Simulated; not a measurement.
Reaction (cleavage of the B–B bond): `CBB([SiH3])Cl` + CH₃OH → `COB([SiH3])Cl` + `BC`

Computed with an electronic-structure code on PBE0-D4/def2-TZVP structures; ΔE is electronic, products minus reactants. CBS: MP2 limit from def2 TZ/QZ plus the TZ coupled-cluster correction, frozen cores. This one scheme is used for every species. Functionals use def2-TZVPP. Each species was taken in one conformer, which may not be the lowest.

```tsv
level	ΔE (kcal/mol)
r2SCAN-D4	-36.3
ωB97M-V	-37.7
PBE	-34.0
r2SCAN	-36.4
HF/def2-TZVPP	-39.2
MP2/def2-TZVPP	-38.8
CCSD(T)/def2-TZVPP	-37.4
SCS-MP2/def2-QZVPP	-38.5
```

(1) What does CCSD(T)/CBS give? (Estimate.)

Largest T1 diagnostic among the species: 0.013.

## Answers

(1) Computed: -36.7 kcal/mol. The listed levels differ from it by 0.4, -1.0, 2.7, 0.3, -2.5, -2.1, -0.7, -1.8 kcal/mol.

CCSD(T)/CBS has its own doubt, a few kJ/mol and more with outer-core shells, so smaller differences from it don't rank the levels.

Wall times of runs on species here: CCSD(T)/def2-QZVPP single point (2 runs), 6.5 to 87 s each. They ran on 2 threads (processor not recorded), plus one NVIDIA H100 GPU for one of the runs. Some shared GPUs; development build.
